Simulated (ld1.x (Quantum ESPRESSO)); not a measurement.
Configuration tests for californium (TM)

```
Element                 : californium (Cf)
Generator               : ld1.x (Quantum ESPRESSO) 7.5
Type                    : norm-conserving Troullier–Martins (Kleinman–Bylander form)
Functional              : BP86
Relativity              : scalar-relativistic
Frozen core             : [Xe] 4f14 5d10 6s2
Valence charge          : 18
Reference configuration : 5f9 6p6 6d0 7s0 7p0 (charge +3)
Partial waves           : 7s (bound, empty): rc 2.45 bohr; 6p (bound): rc 1.50 bohr; 6d (bound, empty): rc 3.30 bohr; 5f (bound): rc 0.90 bohr
Local potential         : all-electron potential smoothed inside 3.20 bohr (lloc = -2)
Core correction         : none
```

Energies are relative to the spin-unpolarised reference configuration 5f9 6p6 6d0 7s0 7p0; without spin polarisation the order of configurations can differ from experiment. Not all tests gave a result: 1 of 7 tests not solved or not reliable. Left out of the table: 5f10 6p6 6d0 7s1 7p0 (pseudo-atom not self-consistent, printed error -234 meV).

```
valence configuration  charge  ΔE all-electron (eV)  error AE − PS (meV)
 5f10 6p6 6d0 7s2 7p0       0               -44.725                  -92
 5f10 6p6 6d0 7s0 7p0      +2               -25.574                 -416
  5f9 6p6 6d0 7s2 7p0      +1               -34.631                  +76
 5f10 6p5 6d0 7s2 7p0      +1               -15.534                 -102
 5f10 6p6 6d1 7s0 7p0      +1               -34.961                 -415
```

What are ΔE and the potential's error for 5f10 6p6 6d0 7s1.5 7p0?

ΔE = -42.010 eV all-electron; the error (AE − PS) is -156 meV.

ld1.x printed “convergence not achieved” for 4 of the counted tests; their residual had stalled under 1e-8, short of the target of 1e-14.

Time and hardware: the calculation behind this took 4.8 s on one thread (processor not recorded).
